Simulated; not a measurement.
Reactions of `C[S][Mg][OH]`.

Program: an electronic-structure code. Geometries: PBE0-D4/def2-TZVP. ΔE: electronic, gas phase. CCSD(T)/CBS adds triple-zeta CCSD(T) − MP2 to the extrapolated MP2 energy (def2 sets, frozen cores). This one scheme is used for every species, atoms too. DFT in def2-TZVPP. B3LYP here is the variant with VWN-RPA as its local correlation; programs differ in this. No spin–orbit coupling; open shells (•) take unrestricted orbitals. Spin–orbit coupling would lower the free atoms: a little for C, O, S. For Mg outer-core shells are correlated without core-valence functions, so the limit isn't a true one: a few kJ/mol of doubt a bond, and 10 to 20 or more in all where bonds break to atoms. Each species was taken in one conformer, which may not be the lowest.

| reaction | MP2/CBS(def2) (kJ/mol) | B3LYP-D4 (kJ/mol) | CCSD/CBS(def2) (kJ/mol) | r2SCAN-D4 (kJ/mol) | CCSD(T)/CBS(def2) (kJ/mol) |
| --- | --- | --- | --- | --- | --- |
| `C[S][Mg][OH]` + `CNCN` → `CNCNC` + `[OH][Mg][SH]` | 2 | -1 | -1 | -1 | 0 |
| `C[S][Mg][OH]` + `NC1(O)C=N1` → `C[S][MgH]` + `NC1(O)N=C1O` | 167 | 135 | 162 | 133 | 158 |
| `C[S][Mg][OH]` → C• + 4 H• + Mg (atom) + O• + S• | 2761 | 2659 | 2657 | 2695 | 2698 |
| `C[S][Mg][OH]` + H–F → `C[S][Mg][F]` + H₂O | -56 | -63 | -58 | -62 | -58 |
| `C[S][Mg][OH]` → `C[S][Mg]`• + `[OH]`• | 513 | 440 | 475 | 443 | 483 |
| `C[S][Mg][OH]` + H₂ → `C[S][MgH]` + H₂O | 115 | 97 | 101 | 102 | 102 |
| `C[S][Mg][OH]` + CH₃SH → `C[S][Mg][S]C` + H₂O | 4 | 6 | 5 | 4 | 3 |
| `C[S][Mg][OH]` + H₂O → `[OH][Mg][OH]` + CH₃SH | -4 | -5 | -4 | -4 | -2 |
| `C[S][Mg][OH]` + `[OH][Al]([OH])[SiH3]` → `C[O][Al]([OH])[SiH3]` + `[OH][Mg][SH]` | 35 | 21 | 26 | 22 | 28 |
| `C[S][Mg][OH]` + `CCBS` → `C[CH2][Mg][OH]` + `CSBS` | 59 | 60 | 65 | 60 | 61 |

Largest T1 diagnostic: 0.013, for `CSBS`.

Wall times of runs on species here (2 to 15 atoms): PBE0-D4/def2-TZVPP single point (21 runs), 0.05 to 5.5 s each; r2SCAN-D4/def2-TZVPP single point (21 runs), 0.2 to 8 s each; PBE0-D4/def2-TZVP relaxation (21 runs), 0.15 s to 2.7 min each; PBE0-D4/def2-TZVP vibrational analysis (20 runs), 0.15 s to 4.3 min each. They ran on 2 to 4 threads of various AMD EPYC, Arm Neoverse and Intel Xeon processors (where recorded). Some hosts were shared, so the times are rough. The program was a development build.
